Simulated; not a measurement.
All-electron atom: the roentgenium ion Rg0.8+ in [Hg] 5f14 6p(up 3, down 2.2) 6d10 7s1 (fractional occupations, a model configuration).

Method: scalar-relativistic Kohn-Sham, PBEsol, spin-polarised, spherical densities, finite nucleus; open shells are filled with parallel spins first (spin-orbit coupling, left out, can overturn this in heavy ions); Fermi nuclear charge, rms radius 6.05 fm (estimated from 0.836 A^(1/3) + 0.57 fm); computed with a radial shooting solver on a logarithmic mesh with Libxc functionals.

Energy parts (hartree):
| part | energy |
|---|---|
| total | -45769.2199 |
| kinetic | 60079.2492 |
| electron-nucleus | -121517.9088 |
| Hartree | 16329.9712 |
| exchange-correlation | -660.5314 |

Orbitals (lengths in bohr, moments of r in powers of bohr):
| orbital | occ. | eigenvalue (hartree) | <r^4> | <1/r> |
|---|---|---|---|---|
| 1s up | 1 | -6888.043 | 6.602e-08 | 182.6 |
| 1s down | 1 | -6888.040 | 6.602e-08 | 182.6 |
| 2s up | 1 | -1395.965 | 8.086e-06 | 43.14 |
| 2s down | 1 | -1395.963 | 8.086e-06 | 43.14 |
| 2p up | 3 | -1056.165 | 9.646e-06 | 30.99 |
| 2p down | 3 | -1056.162 | 9.646e-06 | 30.99 |
| 3s up | 1 | -373.1981 | 0.0002876 | 15.41 |
| 3s down | 1 | -373.1962 | 0.0002876 | 15.41 |
| 3p up | 3 | -282.4206 | 0.0004214 | 12.12 |
| 3p down | 3 | -282.4188 | 0.0004214 | 12.12 |
| 3d up | 5 | -226.1394 | 0.0003394 | 10.92 |
| 3d down | 5 | -226.1375 | 0.0003394 | 10.92 |
| 4s up | 1 | -106.0399 | 0.005381 | 6.739 |
| 4s down | 1 | -106.0372 | 0.005381 | 6.739 |
| 4p up | 3 | -76.65484 | 0.008665 | 5.501 |
| 4p down | 3 | -76.65201 | 0.008665 | 5.501 |
| 4d up | 5 | -55.24069 | 0.01055 | 4.923 |
| 4d down | 5 | -55.23769 | 0.01055 | 4.923 |
| 4f up | 7 | -35.19827 | 0.009661 | 4.565 |
| 4f down | 7 | -35.19542 | 0.009660 | 4.565 |
| 5s up | 1 | -27.31884 | 0.07846 | 3.189 |
| 5s down | 1 | -27.31361 | 0.07845 | 3.189 |
| 5p up | 3 | -17.56128 | 0.1429 | 2.613 |
| 5p down | 3 | -17.55621 | 0.1428 | 2.614 |
| 5d up | 5 | -9.80589 | 0.2478 | 2.228 |
| 5d down | 5 | -9.79925 | 0.2473 | 2.229 |
| 5f up | 7 | -2.70677 | 0.6479 | 1.781 |
| 5f down | 7 | -2.69533 | 0.6435 | 1.783 |
| 6s up | 1 | -5.01084 | 1.411 | 1.439 |
| 6s down | 1 | -4.98916 | 1.408 | 1.441 |
| 6p up | 3 | -2.42999 | 3.686 | 1.104 |
| 6p down | 2.2 | -2.40402 | 3.677 | 1.105 |
| 6d up | 5 | -0.55648 | 22.19 | 0.7373 |
| 6d down | 5 | -0.52838 | 22.48 | 0.7376 |
| 7s up | 1 | -0.58216 | 64.41 | 0.5271 |
| 7s down | 0 | -0.55391 | 66.53 | 0.5253 |

The highest occupied level is 6d down at -14.378 eV. The configuration is held as typed, so some empty levels lie below it. Spin moment in Bohr magnetons: 1.8. The electron density at the nucleus is 3.691e+07 e/bohr^3 (large components only).

Cost: the calculation behind this took 0.47 s of wall time on one thread (processor not recorded).
